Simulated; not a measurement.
Two members of one family (Series SiMe2X2), computed with an electronic-structure code in the gas phase. The two geometries come from different levels. Binding counts from free atoms in the multiplicity of their measured ground term, without zero-point energy. A dash marks a value that wasn't run or was left out as unsound. The structures are stationary points that may keep the symmetry of their start.

First: Si(OH)2Me2 (singlet, charge 0, PBE-D4/def2-SVP geometry).

```xyz
13

Si    0.3474    0.0595    0.0163
O     1.1280    0.8130    1.3108
H     1.5696    1.6466    1.0724
O     1.4492   -0.3703   -1.1892
H     2.1208   -1.0115   -0.8984
C    -0.8549    1.2110   -0.8456
H    -0.3265    2.0664   -1.3136
H    -1.6002    1.6154   -0.1311
H    -1.4016    0.6796   -1.6515
C    -0.4770   -1.4399    0.7831
H    -1.2431   -1.1336    1.5238
H     0.2609   -2.0757    1.3142
H    -0.9727   -2.0606    0.0089
```

```csv
level,HOMO (eV),LUMO (eV),gap (eV),vertical IE (eV),binding per atom (eV)
PBE-D4/def2-TZVP,-6.83,-0.23,6.60,9.82,4.10
r2SCAN-D4/def2-TZVP,-7.17,0.49,7.66,–,4.06
B3LYP-D4/6-31G,-7.98,0.96,8.95,–,3.78
PBE0-D4/def2-SVP,-8.16,1.26,9.43,–,4.02
PBE0-D4/def2-TZVP,-8.32,0.61,8.94,10.33,4.03
```

Second: Si(CCH)2Me2 (singlet, charge 0, PBE0-D4/def2-SVP geometry).

Cartesian coordinates in Å:
```
Si -0.042 -0.014 -0.046
C 1.776 -0.299 -0.133
C 2.976 -0.495 -0.203
H 4.036 -0.668 -0.264
C -0.409 0.750 1.591
C -0.673 1.255 2.666
H -0.898 1.704 3.618
C -0.930 -1.656 -0.172
H -2.018 -1.511 -0.079
H -0.601 -2.337 0.627
H -0.721 -2.132 -1.143
C -0.546 1.169 -1.405
H -0.298 0.747 -2.392
H -0.022 2.130 -1.296
H -1.630 1.358 -1.367
```

Problem. Estimate the same table for the second.

Solution. 
| level | HOMO (eV) | LUMO (eV) | gap (eV) | vertical IE (eV) | binding per atom (eV) |
| --- | --- | --- | --- | --- | --- |
| PBE-D4/def2-TZVP | -6.70 | -1.19 | 5.51 | 9.22 | 4.53 |
| r2SCAN-D4/def2-TZVP | -6.94 | -0.97 | 5.97 | – | 4.44 |
| B3LYP-D4/6-31G | -7.38 | 0.30 | 7.68 | – | 4.28 |
| PBE0-D4/def2-SVP | -7.82 | -0.03 | 7.79 | – | 4.48 |
| PBE0-D4/def2-TZVP | -7.90 | -0.25 | 7.65 | 9.64 | 4.45 |

Run times: 22 timed runs behind this (inputs of 13 to 15 atoms) took 1.4 to 37 s of wall time each (median 6.3 s), on 2 to 4 threads of AMD EPYC 7R13 or Intel Xeon at 2.7 GHz. For example: B3LYP-D4/6-31G single point (2 runs, 13 to 15 atoms), 1.4 to 1.7 s each on 2 to 4 threads; PBE-D4/def2-TZVP single point (6 runs, 13 to 15 atoms), 2.9 to 12 s each on 2 to 4 threads; PBE-D4/def2-SVP relaxation (13 atoms), 10 s on 2 threads; PBE0-D4/def2-TZVP single point (6 runs, 13 to 15 atoms), 5.5 to 37 s each on 2 to 4 threads. Each time covers all that its run computed. The hosts were shared with other jobs. The program was a development build.
